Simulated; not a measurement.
CNO, charge -1, singlet, at a GFN2-xTB geometry (a state made from the parent by changing its charge) (a gas-phase anion, which may not be bound at this level); CCSD(T)/cc-pVDZ.

The program was given this input:
Input:
```yaml
crystal:
  periodic: [false, false, false]
  atoms:
    - {symbol: N, position_ang: [-0.00000000, -0.00000000, -1.24096110]}
    - {symbol: C, position_ang: [-0.00000000, -0.00000000, -0.07274307]}
    - {symbol: O, position_ang: [0.00000000, 0.00000000, 1.14039827]}
basis:
  gaussian:
    orbitals: cc-pVDZ
total_charge: -1
magnetization: {spin_polarized: false}
correlation: {method: ccsd_t, electrons: outside_noble_gas}
```

What the program printed (banner, timings and long lists left out):

```
Functional definition: HF
398 factors; integrals over basis functions are off by at most 9.9e-4 eV
mean field evaluation 1: about -4547.5774 eV, gradient 3.2e1 eV
mean field evaluation 2: about -4547.5825 eV, gradient 3.2e1 eV
mean field evaluation 4: about -4549.9271 eV, gradient 3.3e0 eV
mean field evaluation 8: about -4549.9647 eV, gradient 1.3e-1 eV
mean field evaluation 16: about -4549.9510 eV, gradient 1.5e0 eV
mean field -4549.96481093 eV, -167.2081227247 hartree, gradient 1.1e-6 eV, S^2 0.000000; 0 other end points of the search recorded, 0 dependent functions left out
3 core orbitals not correlated
reference -4549.96481093 eV, -167.2081227247 hartree; 8, 8 occupied and 31, 31 virtual orbitals, 398 factors
second order -12.49874604 eV of doubles, -0.00000000 eV of singles
cycle   1  -12.08250629 eV  change    4.2e-1 eV  update   1.0e-1
cycle   2  -12.46136839 eV  change   -3.8e-1 eV  update   3.3e-2
cycle   3  -12.55326785 eV  change   -9.2e-2 eV  update   1.5e-2
cycle   4  -12.55112636 eV  change    2.1e-3 eV  update   3.5e-3
cycle   5  -12.54923319 eV  change    1.9e-3 eV  update   1.4e-3
cycle   6  -12.54997334 eV  change   -7.4e-4 eV  update   3.9e-4
cycle   7  -12.54988109 eV  change    9.2e-5 eV  update   1.1e-4
cycle   8  -12.54985799 eV  change    2.3e-5 eV  update   2.7e-5
cycle   9  -12.54985992 eV  change   -1.9e-6 eV  update   7.9e-6
perturbative correction -0.47154737 eV, -0.0173290461 hartree
Total energy: -4562.98621822 eV, -167.6866506164 hartree
```
